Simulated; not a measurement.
Reactions of `[SiH3][AlH][SnH3]`.

Isolated molecules relaxed with PBE0-D4/def2-TZVP; ΔE leaves out vibrations. CCSD(T)/CBS adds triple-zeta CCSD(T) − MP2 to the extrapolated MP2 energy (def2 sets, frozen cores). This one scheme is used for every species. Double bonds are as drawn, so ΔE can hold a change between cis and trans. def2 core potentials past Kr. For Br, Ga, Sn outer-core shells are correlated without core-valence functions, which leaves a few kJ/mol of doubt a bond. Scalar relativity is left out up to krypton. One conformer a species, not always the lowest.

| reaction | CCSD/CBS(def2) (kJ/mol) |
| --- | --- |
| `[SiH3][AlH][SnH3]` + PH₃ → `[SiH3][AlH][PH2]` + `[SnH4]` | 0 |
| `[SiH3][AlH][SnH3]` + H₂O → `[OH][AlH][SiH3]` + `[SnH4]` | -89 |
| `[SiH3][AlH][SnH3]` + CH₃OH → `C[O][SnH3]` + `[AlH2][SiH3]` | 37 |
| `[SiH3][AlH][SnH3]` + `CC(Br)Br` → `[CH3][AlH][SnH3]` + `[SiH3]C(Br)Br` | -17 |
| `[SiH3][AlH][SnH3]` + `C#CN` → `C#C[NH][SnH3]` + `[AlH2][SiH3]` | 45 |
| `[SiH3][AlH][SnH3]` + `CCl` → `[SiH3][AlH][Cl]` + `[CH3][SnH3]` | -176 |
| `[SiH3][AlH][SnH3]` + `[GaH3]` → `[GaH2][SnH3]` + `[AlH2][SiH3]` | -8 |
| `[SiH3][AlH][SnH3]` + `C/N=C/NC` → `C/N=C/N[SiH3]` + `[CH3][AlH][SnH3]` | -117 |
| `[SiH3][AlH][SnH3]` + `[AlH2][SH]` → `[AlH2][S][SnH3]` + `[AlH2][SiH3]` | -18 |
| `[SiH3][AlH][SnH3]` + CH₃OH → `O[CH2][SnH3]` + `[AlH2][SiH3]` | 88 |

**Question.** Give the CCSD(T)/CBS values in the same order. (Estimate.)

**Answer.** The program gave: -2, -88, 37, -17, 44, -175, -7, -116, -19, 86 kJ/mol.

Largest T1 diagnostic: 0.014, for `[SiH3][AlH][PH2]`.

Wall-clock times of runs on species here (3 to 13 atoms): PBE0-D4/def2-TZVP relaxation (24 runs), 0.8 s to 1.9 min each; PBE0-D4/def2-TZVP vibrational analysis (22 runs), 0.8 s to 3.6 min each. They ran on 2 to 4 threads of various AMD EPYC, Arm Neoverse and Intel Xeon processors (where recorded). Some hosts were shared, so the times are rough. The program was a development build.
